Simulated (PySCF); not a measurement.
Gas-phase reaction: 4 CH₃I + 3 CH₂CF₂ ⇌ 2 I₂ + 2 C₄H₈ (1-butene) + 2 CHF₃

Energies from PySCF, thermal terms from the rigid-rotor harmonic-oscillator model, ideal gas at 1 bar. S°(298 K) at PBE0/def2-TZVP differs from the NASA 1993 table for C₄H₈ (1-butene) (-15 J/mol/K); whether the harmonic model or the table's entry is off was not settled. † marks an energy on the PBE0/def2-TZVP geometry and frequencies. MP2 freezes the core. All species are closed-shell singlets. B3LYP is the form with VWN-RPA correlation. I: scalar-relativistic def2 core potential, no spin-orbit coupling. MP2 isn't extrapolated to the basis-set limit; its ΔH°(298 K) is -301.7 kJ in def2-SVP and -248.0 kJ in def2-TZVPP. The harmonic model lacks anharmonicity and excited electronic states, which grow with temperature; levels with a mode under 35 cm⁻¹ are left out. Internal rotation in C₄H₈ (1-butene) is treated as a harmonic vibration of one conformer, which makes the entropy rough.

| level | ΔE electronic, kJ | ΔH°(298 K), kJ | ΔS°(298 K), J/K | ΔG°(1400 K), kJ |
|---|---|---|---|---|
| B3LYP/def2-TZVP† | -257 | -231 | -183 | 27 |
| HF/def2-TZVP† | -296 | -269 | -183 | -12 |
| MP2/def2-SVP† | -328 | -302 | -183 | -45 |
| PBE/def2-TZVP† | -253 | -227 | -183 | 30 |
| PBE0/def2-QZVP† | -284 | -258 | -183 | -1 |
| ωB97X-V/def2-TZVP† | -288 | -262 | -183 | -5 |
ΔH° is lowest at MP2/def2-SVP† and highest at PBE/def2-TZVP†. No reference value is set beside these.
